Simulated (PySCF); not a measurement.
## What builds the first ionisation energy along the 6p block

Calculated with PySCF 2.14 from differences of total energies of unrestricted determinants, without spin-orbit coupling. Each column adds one step, in eV (sums use unrounded values): valence MP2, valence CCSD, valence triples, then the next inner shell at CCSD(T) (Tl 5s 5p 5d, Pb 5s 5p 5d, Bi 5s 5p 5d, Po 5s 5p 5d, Rn 5s 5p 5d). References (NIST) marked * lie between the lowest fine-structure levels; the others compare directly ((s) semi-empirical, (t) theoretical).

| element | UHF | + MP2 | + CCSD | + (T) | + inner shell | sum | reference |
| --- | --- | --- | --- | --- | --- | --- | --- |
| Tl [Xe] 4f14 5d10 6s2 6p1 → [Xe] 4f14 5d10 6s2 (x2c-TZVPPall with one added diffuse shell each of s, p, d, f type, spin-free X2C) | 5.000 | 0.171 | 0.046 | 0.014 | 0.055 | 5.286 | 5.464 |
| Pb [Xe] 4f14 5d10 6s2 6p2 → [Xe] 4f14 5d10 6s2 6p1 (x2c-TZVPPall with one added diffuse shell each of s, p, d, f type, spin-free X2C) | 6.594 | 0.255 | 0.036 | 0.018 | 0.050 | 6.954 | 7.417 * |
| Bi [Xe] 4f14 5d10 6s2 6p3 → [Xe] 4f14 5d10 6s2 6p2 (x2c-TZVPPall with one added diffuse shell each of s, p, d, f type, spin-free X2C) | 8.245 | 0.345 | 0.011 | 0.023 | 0.054 | 8.678 | 7.286 * |
| Po [Xe] 4f14 5d10 6s2 6p4 → [Xe] 4f14 5d10 6s2 6p3 (x2c-TZVPPall with one added diffuse shell each of s, p, d, f type, spin-free X2C) | 7.297 | 0.623 | 0.121 | 0.030 | 0.061 | 8.132 | 8.418 * |
| Rn [Rn] → [Xe] 4f14 5d10 6s2 6p5 (x2c-TZVPPall with one added diffuse shell each of s, p, d, f type, spin-free X2C) | 10.771 | 0.751 | -0.068 | 0.041 | 0.064 | 11.560 | 10.748 * |

What remains against the references is mostly basis incompleteness and, for starred values, spin-orbit coupling.

These are valence bases, so the inner-shell step is incomplete.
